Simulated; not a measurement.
`O=C(S)[NH][GeH3]` + CH₃OH → `C[O][GeH3]` + `NC(=O)S` at 600 K and 1 bar (ligand exchange at a Ge–N bond).

Calculated with an electronic-structure code (gas phase, PBE0-D4/def2-TZVP geometries, no zero-point term in ΔE). CCSD(T)/CBS is the MP2 limit (def2-TZVPP, def2-QZVPP) plus CCSD(T) − MP2 in def2-TZVPP, frozen cores. This one scheme is used for every species. For Ge outer-core shells are correlated without core-valence functions, which leaves a few kJ/mol of doubt a bond. Scalar relativity is left out up to krypton. Each species was taken in one conformer, which may not be the lowest.

```
           species  CCSD(T)/CBS energy (Eh)  H − E (kJ/mol)  S (J/(mol·K))
`O=C(S)[NH][GeH3]`              -2644.83638           219.4          454.2
             CH₃OH               -115.61712           163.6          277.3
      `C[O][GeH3]`              -2192.93708           218.7          379.2
         `NC(=O)S`               -567.51398           163.2          359.9
```

H − E and S are ideal-gas, rigid-rotor, harmonic terms from PBE0-D4/def2-TZVP, for one conformer and one mirror image of each species. 1 Eh = 2625.50 kJ/mol, R = 8.31446 J/(mol·K).

**Question.** By hand: ΔE, ΔH, ΔS and ΔG.

**Answer.** ΔE = (-2192.93708) + (-567.51398) − (-2644.83638) − (-115.61712) = 0.00244 Eh = 6.4 kJ/mol. Δ(H − E) = 218.7 + 163.2 − 219.4 − 163.6 = -1.1, so ΔH = 5.3 kJ/mol. ΔS = 379.2 + 359.9 − 454.2 − 277.3 = 7.6 J/(mol·K). ΔG = 5.3 − 600 × (7.6)/1000 = 0.7 kJ/mol.

**Question.** By hand: the equilibrium constant, and the temperature at which ΔG would vanish if ΔH and ΔS stayed fixed.

**Answer.** log₁₀ K = −ΔG/(RT ln 10) = -0.1. ΔG = 0 at ΔH/ΔS = 697 K, though so small a ΔH makes that figure unsure.

TΔS isn't small against ΔH here. The sign of ΔG lies within the doubt. A doubt of 5 kJ/mol in ΔE shifts log₁₀ K by 0.4 here. Other conformers and mirror images would add mixing entropy, several J/(mol·K) or more a flexible species. These are equilibria of isolated gas molecules and say nothing of rates. Largest T1 diagnostic: 0.015 (customary marks: 0.02 for closed shells, 0.045 for open ones).

Wall-clock times of runs on species here (6 to 10 atoms): PBE0-D4/def2-TZVPP single point (4 runs), 1.2 to 4.1 s each on 2 to 4 threads; MP2/def2-QZVPP single point (3 runs), 11 to 29 s each on 2 to 4 threads; PBE0-D4/def2-TZVP relaxation (4 runs), 6 to 35 s each on 2 to 4 threads; CCSD(T)/def2-TZVPP single point (4 runs), 6.5 s to 4.7 min each on 2 to 4 threads; PBE0-D4/def2-TZVP vibrational analysis (4 runs), 29 s to 3.6 min each on 2 to 4 threads; CCSD(T)/def2-QZVPP single point, 87 s on 2 threads. They ran on Arm Neoverse V1 or Arm Neoverse V2 (where recorded). Some hosts were shared, so the times are rough. The program was a development build.
